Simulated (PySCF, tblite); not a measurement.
Isomers of C5H8F2SSi, one GFN2-xTB conformer each. Single-point energies are computed at PBE0/pcSseg-1 (PySCF, gas phase, no added dispersion term), electronic only.

**Question.** Rank them by PBE0/pcSseg-1 energy, lowest first (kJ/mol).
A. `F[Si@@H]1C[C@]2(F)CC[C@H]1S2`
B. `[CH2:1]=[CH:2][SiH2:3][C@@H:4]1[S:5][C@@H:6]1[CH:7]([F:8])[F:9]` with C1–C2–Si3–C4 130°, C2–Si3–C4–S5 162°, S5–C6–C7–F8 103°
C. `[F:1][C@@H:2]1[CH2:3][S:4][CH:5]=[CH:6][CH2:7][Si@H:8]1[F:9]` with F1–C2–C3–S4 171°, C2–C3–S4–C5 91°, C3–S4–C5–C6 -74°, C5–C6–C7–Si8 72°
D. `[F:1]/[CH:2]=[C:3](/[F:4])[C@@H:5]1[SiH2:6][CH2:7][C@H:8]1[SH:9]` with C2–C3–C5–Si6 55°, C7–C8–S9–H 57°, C3–C5–Si6–C7 -133°, C5–Si6–C7–C8 12°, Si6–C7–C8–S9 -140°, C3–C5–C8–C7 138°
E. `[F:1]/[CH:2]=[C:3](\[F:4])[C@@H:5]1[SiH2:6][CH2:7][C@@H:8]1[SH:9]` with C2–C3–C5–Si6 66°, C7–C8–S9–H -177°, C3–C5–Si6–C7 -108°, C5–Si6–C7–C8 -13°, Si6–C7–C8–S9 142°, C3–C5–C8–C7 101°
F. `[F:1][C@@H:2]1[CH2:3][S:4][CH:5]=[CH:6][CH2:7][Si@@H:8]1[F:9]` with F1–C2–C3–S4 -97°, C2–C3–S4–C5 66°, C3–S4–C5–C6 -90°, C5–C6–C7–Si8 34°
G. `[F:1][C@@H:2]1[CH2:3][C@:4]1([F:5])[C@@H:6]1[CH2:7][SiH2:8][S:9]1` with C3–C4–C6–C7 -174°, F1–C2–C3–C4 -108°, C2–C3–C4–F5 -105°, C4–C6–C7–Si8 -104°, C6–C7–Si8–S9 -12°
H. `F[C@@H]1C[C@@H]2C[SiH2][C@@]1(F)S2`
I. `[CH3:1][C:2]1([SiH:3]([F:4])[F:5])[CH2:6][C:7](=[S:8])[CH2:9]1` with C1–C2–Si3–F4 177°

**Answer.** I (0.0), A (32.0), C (125.2), F (135.5), H (252.8), G (305.4), B (339.7), D (387.8), E (411.3).

As drawn, the lowest has an Si–F bond and a C=S bond, which the highest lacks; the highest has an S–H bond and a C=C bond outside aromatic rings, which the lowest lacks. Neighbours about 10 kJ/mol apart or less (F[C@@H]1CSC=CC[Si@H]1F and F[C@@H]1CSC=CC[Si@@H]1F) can change places with a better method, another conformer or zero-point energy. F[C@@H]1CSC=CC[Si@H]1F and F[C@@H]1CSC=CC[Si@@H]1F are stereoisomers, 10.3 kJ/mol apart in the conformers taken. F/C=C(/F)[C@@H]1[SiH2]C[C@H]1S and F/C=C(\F)[C@@H]1[SiH2]C[C@@H]1S are stereoisomers, 23.5 kJ/mol apart in the conformers taken. GFN2-xTB itself gives, in the same order: 0.0, 71.0, 184.4, 182.1, 237.8, 273.6, 414.7, 377.6, 399.1. Both levels put the same isomer lowest; measured from each level's own lowest isomer, the values differ by up to 75.0 kJ/mol (C=C[SiH2][C@@H]1S[C@@H]1C(F)F: 414.7 against 339.7).

**Question.** Which frontier levels, dipoles and rotational constants go with these structures?

**Answer.** 
| SMILES | HOMO (eV, PBE0/pcSseg-1) | LUMO (eV) | dipole (D) | A, B, C (MHz) |
| --- | --- | --- | --- | --- |
| CC1([SiH](F)F)CC(=S)C1 | -6.55 | -2.24 | 3.13 | 2210, 654.4, 583.9 |
| F[Si@@H]1C[C@]2(F)CC[C@H]1S2 | -6.87 | -0.08 | 1.37 | 1885, 1034, 971.6 |
| F[C@@H]1CSC=CC[Si@H]1F | -6.91 | -0.76 | 2.53 | 1561, 1016, 687.8 |
| F[C@@H]1CSC=CC[Si@@H]1F | -7.30 | -0.65 | 1.68 | 1628, 1078, 937.1 |
| F[C@@H]1C[C@@H]2C[SiH2][C@@]1(F)S2 | -6.80 | -0.15 | 2.85 | 1421, 1285, 1223 |
| F[C@@H]1C[C@]1(F)[C@@H]1C[SiH2]S1 | -6.82 | -0.31 | 1.27 | 2241, 757.8, 742.1 |
| C=C[SiH2][C@@H]1S[C@@H]1C(F)F | -6.95 | -0.75 | 2.07 | 1606, 781.2, 565.6 |
| F/C=C(/F)[C@@H]1[SiH2]C[C@H]1S | -6.66 | -0.24 | 2.16 | 1286, 903.8, 732.3 |
| F/C=C(\F)[C@@H]1[SiH2]C[C@@H]1S | -6.59 | -0.31 | 3.41 | 1297, 968.7, 697.6 |

**Question.** What happens when harmonic zero-point energies from GFN2-xTB frequencies are added?

**Answer.** 
```json
{"SMILES": "CC1([SiH](F)F)CC(=S)C1", "ZPE (kJ/mol)": "313.2", "electronic (kJ/mol)": "0.0", "with ZPE (kJ/mol)": "0.0"}
{"SMILES": "F[Si@@H]1C[C@]2(F)CC[C@H]1S2", "ZPE (kJ/mol)": "319.7", "electronic (kJ/mol)": "32.0", "with ZPE (kJ/mol)": "38.6"}
{"SMILES": "F[C@@H]1CSC=CC[Si@H]1F", "ZPE (kJ/mol)": "310.8", "electronic (kJ/mol)": "125.2", "with ZPE (kJ/mol)": "122.8"}
{"SMILES": "F[C@@H]1CSC=CC[Si@@H]1F", "ZPE (kJ/mol)": "311.4", "electronic (kJ/mol)": "135.5", "with ZPE (kJ/mol)": "133.7"}
{"SMILES": "F[C@@H]1C[C@@H]2C[SiH2][C@@]1(F)S2", "ZPE (kJ/mol)": "312.1", "electronic (kJ/mol)": "252.8", "with ZPE (kJ/mol)": "251.7"}
{"SMILES": "F[C@@H]1C[C@]1(F)[C@@H]1C[SiH2]S1", "ZPE (kJ/mol)": "307.1", "electronic (kJ/mol)": "305.4", "with ZPE (kJ/mol)": "299.4"}
{"SMILES": "C=C[SiH2][C@@H]1S[C@@H]1C(F)F", "ZPE (kJ/mol)": "298.6", "electronic (kJ/mol)": "339.7", "with ZPE (kJ/mol)": "325.0"}
{"SMILES": "F/C=C(/F)[C@@H]1[SiH2]C[C@H]1S", "ZPE (kJ/mol)": "295.5", "electronic (kJ/mol)": "387.8", "with ZPE (kJ/mol)": "370.1"}
{"SMILES": "F/C=C(\\F)[C@@H]1[SiH2]C[C@@H]1S", "ZPE (kJ/mol)": "295.0", "electronic (kJ/mol)": "411.3", "with ZPE (kJ/mol)": "393.1"}
```

The zero-point energies span 24.7 kJ/mol. The order is unchanged.

Wall time of the runs with 17 atoms in the input: PBE0/pcSseg-1 NMR shielding in PySCF (9 runs), 72 to 87 s each. They ran on one thread of Arm Neoverse N1. The hosts were shared with other jobs.
